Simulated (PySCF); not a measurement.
Computed properties of Ga(H)(Cl)2(SH2) (Cl2GaH3S), SMILES S.[Cl][GaH][Cl] (of its parts, which are bonded in the computed structure), neutral, multiplicity 1

Ga(H)(Cl)2(SH2) (Cl2GaH3S), SMILES S.[Cl][GaH][Cl] (of its parts, which are bonded in the computed structure), neutral, multiplicity 1. The structure is a stationary point at r2SCAN-D4/def2-SVP. The structure was generated by enumeration; whether it is a known compound was not checked. Other conformers were not sampled. All values are computed for the isolated molecule unless a solvent is named; none is compared with measurement here.

**Structure.** The optimised structure has Cs symmetry. All 15 harmonic modes at r2SCAN-D4/def2-SVP (PySCF) are real, so it is a minimum.

**Vibrations.** The strongest infrared lines (harmonic, unscaled, degenerate partners summed) lie at 555 cm⁻¹ (143 km/mol, H 97 %), 2049 cm⁻¹ (119 km/mol, H 99 %), 613 cm⁻¹ (90 km/mol, H 97 %). The softest mode is at 83 cm⁻¹ and the zero-point energy is 17.2 kcal/mol.

**Electronic structure.** B3LYP/def2-TZVP (PySCF) places the frontier levels at -8.27 and -1.15 eV, a gap of 7.12 eV, and gives a dipole moment of 3.74 D and a mean polarisability of 72.7 bohr³. PBE/def2-TZVP (PySCF) at the same geometry gives -7.19 and -1.87 eV, so its gap is 1.80 eV narrower. An orbital gap is neither the optical nor the fundamental gap.

**Excitations.** TDA-M06-2X/def2-SVPD (PySCF) has S1 at 6.55 eV (189 nm, f = 0.001, dark); the most intense of the 10 singlets computed lies at 7.65 eV (f = 0.19). T1 (TDA) is at 6.25 eV, 0.30 eV under S1. TDA-PBE/def2-SVPD (PySCF) puts S1 at 5.54 eV. No vertical singlet excitation falls in the visible range (under 3.1 eV).

**NMR.** GIAO shifts at KT2/pcSseg-1 (PySCF) (non-relativistic, atoms alike by connectivity averaged): ¹H from 3.5 to 5.9 ppm against TMS. Without spin–orbit terms, shifts of atoms bonded to Cl or Br come out too high.
